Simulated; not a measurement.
System: H4OF, net charge 1, singlet state. SMILES: F.[OH3+]

Atoms: F1, H2, O3, H4, H5, H6. Bonds: F1-H2, O3-H4, O3-H5, O3-H6.

Bond lengths (Å) and angles (degrees) optimised at PBE/6-31G* with the program; B3LYP/LANL2DZ with the program; MP2/6-31G* with the program, each started from the B3LYP-D3(BJ)/def2-TZVP structure of the last column. A row stands for all coordinates that are equal there. 6-31G* holds six Cartesian d functions. No wavenumbers were computed at PBE/6-31G*, B3LYP/LANL2DZ, MP2/6-31G*, so these may be saddle points.

```json
[
 {"coordinate": "F1-H2", "PBE/6-31G*": "0.957", "B3LYP/LANL2DZ": "0.953", "MP2/6-31G*": "0.949", "B3LYP-D3(BJ)/def2-TZVP": "0.937"},
 {"coordinate": "O3-H4", "PBE/6-31G*": "0.990", "B3LYP/LANL2DZ": "0.978", "MP2/6-31G*": "0.986", "B3LYP-D3(BJ)/def2-TZVP": "0.976"},
 {"coordinate": "O3-H5", "PBE/6-31G*": "1.062", "B3LYP/LANL2DZ": "1.023", "MP2/6-31G*": "1.031", "B3LYP-D3(BJ)/def2-TZVP": "1.024"},
 {"coordinate": "H4-O3-H5", "PBE/6-31G*": "111.3", "B3LYP/LANL2DZ": "120.7", "MP2/6-31G*": "111.7", "B3LYP-D3(BJ)/def2-TZVP": "113.8"},
 {"coordinate": "H4-O3-H6", "PBE/6-31G*": "109.2", "B3LYP/LANL2DZ": "118.4", "MP2/6-31G*": "110.1", "B3LYP-D3(BJ)/def2-TZVP": "111.9"}
]
```

Mean signed difference of all 4 bond lengths from B3LYP-D3(BJ)/def2-TZVP: PBE/6-31G* 0.021 Å, B3LYP/LANL2DZ 0.005 Å, MP2/6-31G* 0.009 Å.
